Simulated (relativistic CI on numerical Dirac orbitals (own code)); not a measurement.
**Sg19+: q coefficients and field-shift factors**

Computed by Dirac-Coulomb-Breit CI, separate exchange-only KLI orbitals for each configuration, derivatives by finite differences, unscaled Slater integrals, QED left out (own radial code, finite nucleus).

Configuration list (outside the closed core [Xe] 4f14 5d10 6s2): 5f7. The list is cut by size and lacks configurations that can hold low levels.

With x = (α/α₀)² − 1 an excitation energy changes as ω = ω₀ + qx; K = 2q/ω₀ is the relative enhancement. Terms are leading LS components, so labels can repeat. The field-shift factor is F = δν/δ⟨r²⟩ for the transition from the lowest level.

Lowest level 5f7 8S°_7/2.

```
       Level  ω₀ (cm⁻¹)  q (cm⁻¹)        K  F (GHz/fm²)
 5f7 8S°_7/2    27739.8    -12060   -0.869        -3.81
 5f7 6P°_5/2    44590.4      2546    0.114         7.04
 5f7 4H°_9/2    47544.5     -1254  -0.0528         5.16
 5f7 6I°_7/2    49012.9     11690    0.477         13.1
5f7 6I°_17/2    53545.8      2375   0.0887         8.21
 5f7 6P°_3/2    53968.9     11800    0.437         13.7
5f7 6I°_11/2    56816.0      6065    0.213         10.7
5f7 6I°_13/2    59900.3      7274    0.243         11.9
 5f7 6I°_9/2    62061.1     10850     0.35         14.2
5f7 6I°_15/2    62999.3     14230    0.452         16.4
 5f7 4D°_7/2    65710.9      9963    0.303         14.1
 5f7 4G°_5/2    69787.3      9400    0.269         14.3
5f7 6G°_11/2    73231.1      6904    0.189         13.2
```

At this charge energies of transitions that change n are usually good to better than 1 %, and those within a shell (Δn = 0) to a few per cent. Terms inside the open d or f shell come out 10 to 20 % too wide with unscaled integrals.
